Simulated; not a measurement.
Reaction (substitution at a C–C bond): `C[CH2][Al]([Cl])[Br]` + `[SH][Ti]([Cl])([Cl])[Cl]` → `C[S][Ti]([Cl])([Cl])[Cl]` + `[CH3][Al]([Cl])[Br]`

Calculated with an electronic-structure code (gas phase, PBE0-D4/def2-TZVP geometries, no zero-point term in ΔE). CCSD(T)/CBS adds triple-zeta CCSD(T) − MP2 to the extrapolated MP2 energy (def2 sets, frozen cores). For Br, Ti outer-core shells are correlated without core-valence functions, which leaves a few kJ/mol of doubt a bond. Scalar relativity is left out up to krypton. One conformer a species, not always the lowest.

```tsv
species	MP2/def2-QZVPP energy (Eh)
`C[CH2][Al]([Cl])[Br]`	-3354.01474
`[SH][Ti]([Cl])([Cl])[Cl]`	-2626.66374
`C[S][Ti]([Cl])([Cl])[Cl]`	-2665.89885
`[CH3][Al]([Cl])[Br]`	-3314.78572
```

Problem. Work out ΔE.

Solution. ΔE = (-2665.89885) + (-3314.78572) − (-3354.01474) − (-2626.66374) = -0.00609 Eh = -16.0 kJ/mol. CCSD(T)/CBS gives -13.4 kJ/mol.

Largest T1 diagnostic among the species: 0.026, so the coupled-cluster value is less sure than usual.

From BLYP to BHLYP (50 % exact exchange), in def2-TZVPP and without D4, ΔE moves by +4.1 kJ/mol. In def2-TZVPP, CCSD(T) changes the Hartree–Fock value by −5.6 kJ/mol (the triples alone add −3.2 kJ/mol) and MP2 changes it by −9.7 kJ/mol. At CCSD(T), def2-SVP lies +9.3 kJ/mol from the extrapolated value and def2-TZVPP +3.2 kJ/mol.

Wall-clock times of runs on species here (6 to 10 atoms): PBE0-D4/def2-TZVPP single point (4 runs), 4.6 to 8.6 s each; MP2/def2-QZVPP single point (4 runs), 18 to 51 s each; PBE0-D4/def2-TZVP relaxation (4 runs), 28 to 84 s each; CCSD(T)/def2-TZVPP single point (4 runs), 2.8 to 7.7 min each. They ran on 2 to 8 threads of Arm Neoverse N1 or Arm Neoverse V2 (where recorded). Some hosts were shared with other jobs. The program was a development build.
